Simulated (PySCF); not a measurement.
Spectrum to structure. Theory: TDDFT B3LYP/def2-SVPD, vertical, gas phase, core orbitals frozen in the response in PySCF. Geometries: PBE0-D3(BJ)/def2-SVP, one conformer each.

```json
{"state": "S1", "E (eV)": "4.10", "f": "0.0000"}
{"state": "S2", "E (eV)": "5.59", "f": "0.0000"}
{"state": "S3", "E (eV)": "6.72", "f": "0.0000"}
{"state": "S4", "E (eV)": "6.91", "f": "0.105"}
{"state": "S5", "E (eV)": "7.27", "f": "0.0000"}
{"state": "S6", "E (eV)": "7.38", "f": "0.117"}
{"state": "S7", "E (eV)": "7.69", "f": "0.0003"}
{"state": "S8", "E (eV)": "8.02", "f": "0.0002"}
{"state": "S9", "E (eV)": "8.57", "f": "0.0037"}
{"state": "S10", "E (eV)": "8.58", "f": "0.0000"}
```

Question: Which structure fits?
A. `C#Cc1cccs1`
B. `C#CC1CCC1`
C. `O=C(O)C(=O)O`
D. `C(B(O)O)#C`

Answer: C. Its S1, at 4.10 eV, is the lowest among the candidates; the nearest of the others has S1 at 4.68 eV. S1 is HOMO→LUMO (99%). Löwdin shares by element: HOMO oxygen 72% or more, carbon 14%; LUMO carbon 44%, oxygen 38% or more (atoms not listed hold the other 18%). At the same level the other candidates give, for their lowest levels:
- `C#CC1CCC1`: 6.34 eV (f 0.000); 6.52 eV (f 0.004); 6.54 eV (f 0.007); 7.06 eV (f 0.036); 7.12 eV (f 0.049); T1 5.27 eV; HOMO -7.33, LUMO 0.39 eV
- `C#Cc1cccs1`: 4.68 eV (f 0.250); 5.19 eV (f 0.000); 5.28 eV (f 0.000); 5.33 eV (f 0.059); 5.77 eV (f 0.000); T1 3.10 eV; HOMO -6.42, LUMO -1.45 eV
- `C#CB(O)O`: 5.60 eV (f 0.000); 6.18 eV (f 0.031); 6.68 eV (f 0.000); 7.06 eV (f 0.035); 7.14 eV (f 0.010); T1 4.79 eV; HOMO -8.09, LUMO -0.85 eV

Orbitals of the list HOMO-3 to LUMO+2 that lie within 0.01 eV of each other are written together with a slash and their weights summed (≥ marks a lower bound); for degenerate orbitals outside that list single weights are arbitrary.

Conformer computed: `[O:1]=[C:2]([OH:3])[C:4](=[O:5])[OH:6]`: O1–C2–C4–O5 178°, H–O3–C2–O1 0°, H–O6–C4–C2 180°.
Triplets come from the Tamm–Dancoff approximation.

Cost: 4 timed runs behind this (TDDFT B3LYP/def2-SVPD; inputs of 8 to 14 atoms) needed 35 to 98 s of wall time each, on one thread of Arm Neoverse V2 (where recorded). Some hosts were shared, so the times are rough.
